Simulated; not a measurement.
CHAlClO, SMILES `O=[CH][Al-][Cl]` (charge -1, multiplicity 1).

Z-matrix (Å, degrees):
```
C
O 1 1.2207
H 1 1.1462 2 115.20
Al 1 2.1004 3 118.04 2 178.54
Cl 4 2.2801 1 90.62 3 61.91
```
Charge -1, spin multiplicity 1.

**Question.** Give the natural occupations of the active orbitals, the CASSCF energy and the corrected energy for frozen-core SC-NEVPT2@CASSCF(2e,2o)/aug-cc-pVTZ // PBE0-D3(BJ)/def2-TZVPD.

**Answer.** 
natural occupations: 1.93, 0.07
CASSCF energy: -814.8953 Ha
corrected energy: -815.5241 Ha
